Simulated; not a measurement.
Values are calculated unless marked as measured or tabulated.
Np L, configuration [Kr] 4d8 (the NIST ground configuration).

Code: a radial shooting solver on a logarithmic mesh with Libxc functionals. Model: scalar-relativistic Kohn-Sham, exchange-only LDA, spin-polarised, spherical densities, point nucleus; open shells are filled with parallel spins first (spin-orbit coupling, left out, can overturn this in heavy ions).

Energy parts (eV):
| part | energy |
|---|---|
| total | -737260.11 |
| kinetic | 880247.50 |
| electron-nucleus | -1763752.89 |
| Hartree | 156093.05 |
| exchange | -9847.77 |

Orbitals (lengths in bohr, moments of r in powers of bohr; <r^-3> diverges for s and p1/2; r(90%) holds 90 % of the orbital's charge):
1s up: occ. 1; eigenvalue (eV) -121524.7; r(90%) 0.0249
1s down: occ. 1; eigenvalue (eV) -121524.6; r(90%) 0.0249
2s up: occ. 1; eigenvalue (eV) -24755.49; r(90%) 0.0881
2s down: occ. 1; eigenvalue (eV) -24752.61; r(90%) 0.0881
2p up: occ. 3; eigenvalue (eV) -20892.08; <r^-3> 49750; r(90%) 0.0862
2p down: occ. 3; eigenvalue (eV) -20889.53; <r^-3> 49760; r(90%) 0.0862
3s up: occ. 1; eigenvalue (eV) -8008.666; r(90%) 0.212
3s down: occ. 1; eigenvalue (eV) -8006.701; r(90%) 0.212
3p up: occ. 3; eigenvalue (eV) -6934.009; <r^-3> 12380; r(90%) 0.222
3p down: occ. 3; eigenvalue (eV) -6931.900; <r^-3> 12380; r(90%) 0.222
3d up: occ. 5; eigenvalue (eV) -6037.543; <r^-3> 1362; r(90%) 0.208
3d down: occ. 5; eigenvalue (eV) -6034.862; <r^-3> 1361; r(90%) 0.208
4s up: occ. 1; eigenvalue (eV) -3552.520; r(90%) 0.418
4s down: occ. 1; eigenvalue (eV) -3546.239; r(90%) 0.418
4p up: occ. 3; eigenvalue (eV) -3166.938; <r^-3> 4004; r(90%) 0.444
4p down: occ. 3; eigenvalue (eV) -3160.781; <r^-3> 4001; r(90%) 0.444
4d up: occ. 5; eigenvalue (eV) -2813.631; <r^-3> 431.2; r(90%) 0.451
4d down: occ. 3; eigenvalue (eV) -2807.430; <r^-3> 431.0; r(90%) 0.452

The highest occupied level is 4d down at -2807.4 eV. The density falls to 0.001 e/bohr^3 at r = 0.88 bohr. Summed over all electrons, <r^2> = 2.170 bohr^2, which gives a Langevin (diamagnetic) susceptibility term of -1.72 x 10^-6 cm^3/mol. Spin moment in Bohr magnetons: 2.

The run behind this took 0.2 s on one thread (processor not recorded).
